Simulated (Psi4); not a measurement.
Here is a job for Psi4.
```
memory 2 GB

molecule mol {
1 1
C    -0.000000   -0.000000   -0.171462
H     0.000000    0.000000    1.028772
}

set {
  basis def2-tzvp
  reference rks
}

energy('pbe0')
print_variables()
```

What does this run give for the total energy, nuclear repulsion energy, number of basis functions?


The total energy comes out as -38.032760 Ha and the nuclear repulsion energy is 2.6454 Eh. The number of basis functions comes out as 37.
